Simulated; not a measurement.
Reaction (ligand exchange at the Sn–C bond): `N=C[CH2][SnH3]` + `[SiH3]S` → `[SiH3][S][SnH3]` + `CC=N`

Gas-phase electronic energies from the program, PBE0-D4/def2-TZVP geometries. CCSD(T)/CBS adds triple-zeta CCSD(T) − MP2 to the extrapolated MP2 energy (def2 sets, frozen cores). Elements past krypton have def2 core potentials. For Sn outer-core shells are correlated without core-valence functions, which leaves a few kJ/mol of doubt a bond. Each species was taken in one conformer, which may not be the lowest.

```json
{"species": "`N=C[CH2][SnH3]`", "MP2/def2-QZVPP energy (Eh)": "-348.75041"}
{"species": "`[SiH3]S`", "MP2/def2-QZVPP energy (Eh)": "-689.19666"}
{"species": "`[SiH3][S][SnH3]`", "MP2/def2-QZVPP energy (Eh)": "-904.26261"}
{"species": "`CC=N`", "MP2/def2-QZVPP energy (Eh)": "-133.71457"}
```

**Question.** Work out ΔE.

**Answer.** ΔE = (-904.26261) + (-133.71457) − (-348.75041) − (-689.19666) = -0.03011 Eh = -18.9 kcal/mol. CCSD(T)/CBS gives -19.2 kcal/mol.

Largest T1 diagnostic among the species: 0.013.

In def2-TZVPP, CCSD(T) changes the Hartree–Fock value by +3.3 kcal/mol (the triples alone add +0.2 kcal/mol) and MP2 changes it by +3.2 kcal/mol. From PBE to PBE0 (25 % exact exchange), in def2-TZVPP and without D4, ΔE moves by −0.8 kcal/mol.

Wall-clock times of runs on species here (6 to 11 atoms): PBE0-D4/def2-TZVPP single point (4 runs), 1.1 to 4.8 s each; CCSD(T)/def2-TZVPP single point (4 runs), 8 s to 2.7 min each. They ran on 2 to 4 threads of Arm Neoverse V1 (where recorded). Some hosts were shared with other jobs. The program was a development build.
